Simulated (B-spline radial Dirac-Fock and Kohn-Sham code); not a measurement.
## Auger decay of the N5 hole in Db⁴⁺

System: Db⁴⁺, [Rn] 5f14 6d1 (predicted ground configuration).

Model: one-electron (LDA, Dirac) transition rates at Dirac-Fock energies. Program: a radial finite-basis atomic code. Kinetic energies are configuration averages from the vacuum level; the two-hole energies are estimated from single-hole states.

```
transition  kinetic energy (eV)  width (meV)  share (%)
   N5-N7O3                56.24          882       13.5
   N5-N6O5                194.1          789       12.1
   N5-N7O4                197.7          929       14.2
   N5-N7O5                218.3         1560       23.9
   N5-N7P1                322.6          203        3.1
   N5-N7P2                356.6          186        2.8
   N5-N7P3                383.1          136        2.1
   N5-N7O7                386.2          191        2.9
   N5-O5O5                763.1          144        2.2
   N5-O5O7                930.3          152        2.3
```

Coster-Kronig rates are the weakest part of this model and often come out 1.5 to 2.5 times too large. The listed channels hold 79 % of the non-radiative rate. Summed by principal shells, of 6.52 eV in all: NNO 71.8 %, NOO 17.6 %, NNP 9.2 %, NOP 1.4 %.

Values without a named source are computed, but for edge energies of neutral atoms, which are taken from tables.
